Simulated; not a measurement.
Reactions of C2H8GeO, SMILES `[CH3][GeH2][CH2]O`.

Isolated molecules relaxed with PBE0-D4/def2-TZVP; ΔE leaves out vibrations. CCSD(T)/CBS adds triple-zeta CCSD(T) − MP2 to the extrapolated MP2 energy (def2 sets, frozen cores). This one scheme is used for every species. No spin–orbit coupling; open shells (•) take unrestricted orbitals. For Ge outer-core shells are correlated without core-valence functions, which leaves a few kJ/mol of doubt a bond. Scalar relativity is left out up to krypton. Each species was taken in one conformer, which may not be the lowest.

Order these by ΔE at CCSD(T)/CBS, lowest first. (Estimate.)
A. `[CH3][GeH2][CH2]O` → `CO[CH2][GeH3]`
B. `[CH3][GeH2][CH2]O` → `[GeH2]` + ethanol
C. `[CH3][GeH2][CH2]O` + `OB(O)O` → `COB(O)O` + `O[CH2][GeH3]`
D. `[CH3][GeH2][CH2]O` + H₂ → `O[CH2][GeH3]` + CH₄
E. `[CH3][GeH2][CH2]O` → `[CH2][GeH2][CH3]`• + `[OH]`•
F. `[CH3][GeH2][CH2]O` + H₂S → `[CH3][GeH2][SH]` + CH₃OH
G. `[CH3][GeH2][CH2]O` + acetylene → `C#[C][GeH2][CH3]` + CH₃OH
H. `[CH3][GeH2][CH2]O` + `BO` → `BOCO` + `[CH3][GeH3]`

F (-0.78 eV), G (-0.50 eV), D (-0.39 eV), H (+0.21 eV), A (+0.70 eV), C (+0.89 eV), B (+1.67 eV), E (+4.07 eV).

Largest T1 diagnostic: 0.014, for `BO`.

Wall-clock times of runs on species here (2 to 12 atoms): PBE0-D4/def2-TZVP relaxation (19 runs), 0.15 to 59 s each; PBE0-D4/def2-TZVP vibrational analysis (18 runs), 0.15 s to 2.6 min each. They ran on 2 to 4 threads of various AMD EPYC, Arm Neoverse and Intel Xeon processors (where recorded). Some hosts were shared with other jobs. The program was a development build.
